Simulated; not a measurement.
Input (B3LYP-D3(BJ)/def2-TZVP):

Input:
```yaml
crystal:
  periodic: [false, false, false]
  atoms:
    - {symbol: B, position_ang: [-0.61413332, -0.30230796, -0.82449769]}
    - {symbol: O, position_ang: [-0.52060029, 1.05503417, -0.73147227]}
    - {symbol: H, position_ang: [0.06290667, 1.40545661, -0.07432583]}
    - {symbol: Se, position_ang: [0.20385089, -1.56072295, 0.36831256]}
    - {symbol: H, position_ang: [0.90386745, -0.60796055, 1.23848438]}
basis:
  gaussian:
    orbitals: def2-TZVP
hamiltonian:
  xc: b3lyp
  dispersion: d3bj
total_charge: -1
relax: {f_tol: 0.002, max_steps: 150}
```

End of the output:

```
reference -68108.36514183 eV, -2502.9362534543 hartree; 25, 25 occupied and 97, 97 virtual orbitals, 817 factors
relax step  12: F+E_penalty+E_count = -68108.52904235 eV  Δ(F+E_penalty+E_count) = -2.695e-6 eV  max|allowed force component| = 1.907e-3 eV/Å  Δτ_max = 0.0022 Å  (37 SCF iters, accepted)
integrals: 0.04 GiB planned
817 factors; their error is unknown
mean field: 0.39 GiB planned
mean field -68108.36492915 eV, -2502.9362456384 hartree, gradient 7.8e-6 eV, S^2 0.000000; 1 other end points of the search recorded, 0 dependent functions left out
the calculation of the forces begins
reference -68108.36514183 eV, -2502.9362534543 hartree; 25, 25 occupied and 97, 97 virtual orbitals, 817 factors
Total energy: -68108.52925503 eV, -2502.9422845031 hartree
Atom 0 at    -0.779860    -0.243244    -1.027599 Å, force    -0.000582    -0.001538    -0.000539 eV/Å
Atom 1 at    -0.503744     1.083569    -0.759506 Å, force    -0.000185     0.001907    -0.000448 eV/Å
Atom 2 at     0.080148     1.229081     0.001875 Å, force     0.000451    -0.000163     0.000582 eV/Å
Atom 3 at     0.244267    -1.506379     0.418779 Å, force     0.000230    -0.000101     0.000190 eV/Å
Atom 4 at     0.995079    -0.573527     1.342952 Å, force     0.000087    -0.000104     0.000215 eV/Å
Dipole moment:     0.646606     0.071989     0.849629 e Å
```
